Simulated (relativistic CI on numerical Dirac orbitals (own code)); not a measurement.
**Sensitivity of the levels of Th20+ to α and to the nuclear radius**

These numbers are calculated, not measured: Dirac-Coulomb-Breit CI, KLI orbitals optimised for each configuration, derivatives by finite differences, unscaled Slater integrals, QED left out (own radial code, finite nucleus).

Configuration list (outside the closed core [Kr] 4d10 4f14 5s2): 5p⁶5d², 5p⁶5d5f, 5p⁵5d³, 5p⁶5d6s, 5p⁶5f², 5p⁶5d6p, 5p⁶6s². Double excitations out of closed p, d and f shells are left out; levels of such configurations are missing from the list, as are those of other unlisted configurations, and high levels can miss mixing partners.

With x = (α/α₀)² − 1 an excitation energy changes as ω = ω₀ + qx; K = 2q/ω₀ is the relative enhancement. Terms are leading LS components, so labels can repeat. The field-shift factor is F = δν/δ⟨r²⟩ for the transition from the lowest level.

Lowest level 5p⁶5d² ³F2.

| Level | ω₀ (cm⁻¹) | q (cm⁻¹) | K | F (GHz/fm²) |
| --- | --- | --- | --- | --- |
| 5p⁶5d² ³P0 | 35529 | 3952 | 0.222 | 1.11 |
| 5p⁶5d² ³F3 | 66446 | 71190 | 2.14 | 6.79 |
| 5p⁶5d² ³P2 | 83941 | 70350 | 1.68 | 7.48 |
| 5p⁶5d² ³P1 | 89514 | 71350 | 1.59 | 7.38 |
| 5p⁶5d² ¹G4 | 89984 | 75010 | 1.67 | 7.66 |
| 5p⁶5d² ³F4 | 148733 | 139400 | 1.87 | 13.9 |
| 5p⁶5d² ³P2 | 159411 | 143000 | 1.79 | 15 |
| 5p⁶5d² ¹S0 | 200084 | 138800 | 1.39 | 15.6 |
| 5p⁵5d³ ⁵F°2 | 731436 | 40110 | 0.11 | 28.2 |
| 5p⁵5d³ ⁵D°1 | 736874 | 45610 | 0.124 | 28.3 |
| 5p⁵5d³ ⁵D°0 | 745749 | 44990 | 0.121 | 28.6 |
| 5p⁵5d³ ³F°3 | 755620 | 44020 | 0.117 | 29 |
| 5p⁵5d³ ⁵D°3 | 782193 | 100900 | 0.258 | 34.4 |

At this charge energies of transitions that change n are usually good to better than 1 %, and those within a shell (Δn = 0) to a few per cent. Terms inside the open d or f shell come out 10 to 20 % too wide with unscaled integrals.
